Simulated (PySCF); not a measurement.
## Radial density of At⁺ (astatine, charge +1)

MN15, [Xe] 4f14 5d10 6s1 6p5, high-spin 3P determinant (an excited configuration). All numbers are calculated (PySCF 2.14, the spin-free X2C one-electron Hamiltonian (Gaussian nucleus), in aug-cc-pwCVTZ-DK3).

```tsv
r (bohr)	4πr²ρ (e/bohr)	4πr²(ρα − ρβ)
0.0145	111.5	0.0076
0.0244	112.1	0.0198
0.0411	159.3	0.0362
0.0691	135.8	-0.0085
0.116	148.6	0.0679
0.196	103.4	0.0031
0.329	105.4	0.1010
0.553	44.86	0.2036
0.931	24.90	-0.0321
1.57	7.328	1.1539
2.63	2.510	0.6882
4.43	0.2130	0.0219
7.45	0.0009652	-0.0001
```

Densities and radii are taken from the X2C orbitals without a picture-change correction, which distorts them close to the nucleus.

Spin-orbit coupling, absent here, splits the open shell strongly.

Q: Where is the radial spin density 4πr²(ρα − ρβ) most negative, and why is it negative at all?

A: Around r = 0.931 bohr, down to -0.0321 e/bohr: exchange with the open shell polarises the paired shells in an unrestricted calculation.
